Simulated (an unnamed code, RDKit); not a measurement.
Species: trichloro(fluoro)germane, sum formula GeCl$_{3}$F, net charge 0, singlet state. SMILES: [Cl][Ge]([Cl])([F])[Cl]

Atoms: F1, Ge2, Cl3, Cl4, Cl5. Bonds: F1-Ge2, Ge2-Cl3, Ge2-Cl4, Ge2-Cl5.

Optimised bond lengths (Å) and angles (degrees) at several levels: UFF with RDKit; SVWN5/def2-TZVP with the unnamed code; wB97X-V/def2-TZVP with the unnamed code.

| coordinate | UFF | SVWN5/def2-TZVP | wB97X-V/def2-TZVP |
|---|---|---|---|
| F1-Ge2 | 1.756 | 1.711 | [?] |
| Ge2-Cl3 | 2.165 | 2.099 | [?] |
| F1-Ge2-Cl3 | 109.5 | 107.5 | [?] |
| Cl3-Ge2-Cl4 | 109.5 | 111.4 | [?] |

**Question.** Complete the blanks.

**Answer.** 
- F1-Ge2, wB97X-V/def2-TZVP: 1.712
- Ge2-Cl3, wB97X-V/def2-TZVP: 2.102
- F1-Ge2-Cl3, wB97X-V/def2-TZVP: 107.7
- Cl3-Ge2-Cl4, wB97X-V/def2-TZVP: 111.2
